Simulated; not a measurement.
Reaction (substitution at a C–N bond): `N/C=C/[SiH3]` + H₂S → `[SiH3]/C=C\S` + NH₃

Isolated molecules relaxed with PBE0-D4/def2-TZVP; ΔE leaves out vibrations. CCSD(T)/CBS is the MP2 limit (def2-TZVPP, def2-QZVPP) plus CCSD(T) − MP2 in def2-TZVPP, frozen cores. This one scheme is used for every species. Double bonds are as drawn, so ΔE can hold a change between cis and trans. DFT in def2-TZVPP. One conformer a species, not always the lowest.

Task: Is it downhill or uphill in electronic energy at CCSD(T)/CBS, and by how much? (Estimate.)

Result: the program gave: Uphill: ΔE = +4.7 kJ/mol.

Task: What do these levels give: LDA (SPW92), B97M-V, BHLYP-D4, PBE-QIDH, BLYP, r2SCANh, BHLYP, MP2/def2-SVP, CCSD/def2-SVP, HF/def2-TZVPP, SCS-MP2/def2-TZVPP, SCS-MP2/def2-QZVPP? (Best estimate.)

Result: Computed: LDA (SPW92) 17.9, B97M-V 11.5, BHLYP-D4 15.1, PBE-QIDH 12.4, BLYP 14.6, r2SCANh 13.3, BHLYP 21.1, MP2/def2-SVP 24.1, CCSD/def2-SVP 27.3, HF/def2-TZVPP 27.5, SCS-MP2/def2-TZVPP 7.2, SCS-MP2/def2-QZVPP 5.8 kJ/mol.

Largest T1 diagnostic among the species: 0.013.

From PBE to PBE0 (25 % exact exchange), in def2-TZVPP and without D4, ΔE moves by +3.4 kJ/mol. Leaving LDA and LC-ωPBE aside and taking each functional with its dispersion term where it has one, the values, not all of them listed here, spread over 12.1 kJ/mol, from revPBE-D4 to CAM-B3LYP-D4. LDA lies +5.9 kJ/mol from PBE without D4. In def2-TZVPP, CCSD(T) changes the Hartree–Fock value by −20.0 kJ/mol (the triples alone add −3.7 kJ/mol) and MP2 changes it by −22.9 kJ/mol.

Wall times of runs on species here (3 to 11 atoms): revPBE-D4/def2-TZVPP single point (4 runs), 0.15 to 3.1 s each; PBE-D4/def2-TZVPP single point (4 runs), 0.2 to 3.9 s each; CCSD(T)/def2-QZVPP single point (2 runs), 8 to 10 s each; PBE0-D4/def2-TZVP vibrational analysis (4 runs), 2.9 s to 3.1 min each. They ran on 2 threads of various AMD EPYC and Arm Neoverse processors (where recorded). Some hosts were shared, and the program was a development build.
